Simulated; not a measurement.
Results of a calculation; reference values are marked as such.
Md4+, configuration [Rn] 5f11 (the NIST ground configuration). Code: a radial shooting solver on a logarithmic mesh with Libxc functionals. Model: scalar-relativistic Kohn-Sham, PBE, spin-unpolarised, spherical densities, point nucleus.

Normalised radial functions P(r) = r R(r), r in bohr:

```
   r/bohr * 5s (the largest magnitude, 1.65, reaches the edge; | marks zero)
0.0006644                             |  *
0.0008933                             |  *
 0.001191                             |   *
 0.001589                             |   *
 0.002136                             |    *
 0.002849                             |    *
   0.0038                             |     *
  0.00511                             |    *
 0.006815                             |    *
  0.00909                             |  *
  0.01212                             |*
   0.0163                          *  |
  0.02174                       *     |
    0.029                     *       |
  0.03898                      *      |
  0.05199                            *|
  0.06935                             |      *
  0.09324                             |          *
   0.1244                             |     *
   0.1659                     *       |
    0.223             *               |
   0.2974                        *    |
   0.3967                             |                *
   0.5333                             |                          *
   0.7113                             |                  *
   0.9487                             |      *
    1.276                             |*
    1.701                             *
    2.269                             *
    3.051                             *
    4.069                             *
```

5s: eigenvalue -505.54 eV, 4 radial nodes at r = 0.0128, 0.0543, 0.141, 0.319 bohr, <r> = 0.555 bohr, 90 % of the charge inside 0.781 bohr.

The run behind this took 0.21 s of wall time on one thread (processor not recorded).
